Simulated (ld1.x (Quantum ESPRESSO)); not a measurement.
**Scattering properties, PAW potential for neodymium (Nd)**

ld1.x (Quantum ESPRESSO) 7.5 input, shortened:

```
&input
   title='Nd', zed=60., rel=1, dft='PW91', iswitch=3,
   config='[Xe] 4f3.5 5d0.5 6s2 6p0'
 /
 &inputp
   pseudotype=3, lpaw=.true., tm=.true., lloc=-1, rcloc=2.45,
   nlcc=.true., new_core_ps=.true.,
   which_augfun='PSQ', rmatch_augfun_nc=.true.
 /
8
5S  1  0   2.00   0.00  1.85  2.30  0.0
6S  2  0   2.00   0.00  1.85  2.30  0.0
5P  2  1   6.00   0.00  2.90  3.35  0.0
6P  3  1   0.00   0.00  2.90  3.35  0.0
5D  3  2   0.50   0.00  2.55  2.70  0.0
5D  3  2   0.00   3.50  2.55  2.70  0.0
4F  4  3   3.50   0.00  1.10  1.50  0.0
4F  4  3   0.00   1.50  1.10  1.50  0.0
 &test
   configts(1)='4f3.5 5s2 5p6 5d0.5 6s2 6p0'
 /
```

The phase is arctan(r·u′/u) with u = r·R(r), unwrapped; energies in Ry, scanned from -5 to 5 Ry. A pole is an energy at which the radial function vanishes at the test radius. The pseudo phase is shifted by a multiple of π to meet the all-electron one at the reference energy, and phase errors are pseudo minus all-electron; the curves can meet again beyond the range given. Levels narrower than the energy grid can be missing from the lists of poles.

Question: For each channel, where are the poles, and over which energies does the pseudopotential scatter like the atom?

Answer:

```
channel  radius (bohr)  reference energy (Ry)  poles, all-electron       poles, pseudo  unbroken range about the reference energy with phases within 0.05 rad  phase error 1 Ry above the reference energy (rad)
      s           3.67                  -0.27          -3.08, 1.05         -3.08, 1.06                                                              below 2.8                                             +0.001
      p           3.67                  -0.10          -1.68, 1.91  -1.67, -1.13, 1.46                                                            -0.9 to 0.2                                             -0.093
      d           3.67                  -0.18           0.18, 3.52          0.17, 3.52                                                              below 1.3                                             -0.008
      f           3.67                  -0.31          -0.29, 2.17         -0.29, 2.17                                                              below 3.7                                             +0.000
```

The ghost test of this file was not conclusive. Its overlap operator is not positive definite in a basis up to 400 Ry (lowest eigenvalue s -0.03, p -0.69), so the file is unfit for use: the generalised eigenproblem breaks down once the basis is large enough, and its test numbers describe a broken file.

Phases in the p channel:

| E (Ry) | all-electron | pseudo |
| --- | --- | --- |
| -5.00 | 1.442 | 4.586 |
| -4.48 | 1.434 | 4.578 |
| -3.96 | 1.424 | 4.569 |
| -3.44 | 1.411 | 4.557 |
| -2.92 | 1.393 | 4.541 |
| -2.40 | 1.362 | 4.516 |
| -1.88 | 1.225 | 4.399 |
| -1.36 | -1.773 | 1.427 |
| -0.84 | -1.868 | -1.913 |
| -0.32 | -2.045 | -2.051 |
| 0.20 | -2.837 | -2.892 |
| 0.72 | -4.284 | -4.395 |
| 1.24 | -4.581 | -4.660 |
| 1.76 | -4.690 | -4.766 |
| 2.28 | -4.760 | -4.849 |
| 2.80 | -4.827 | -4.951 |
| 3.32 | -4.927 | -5.151 |
| 3.84 | -5.209 | -5.847 |
| 4.36 | -6.863 | -7.143 |
| 4.88 | -7.573 | -7.522 |

Cost: the calculation behind this took 1.5 s (wall time) on one thread (processor not recorded).
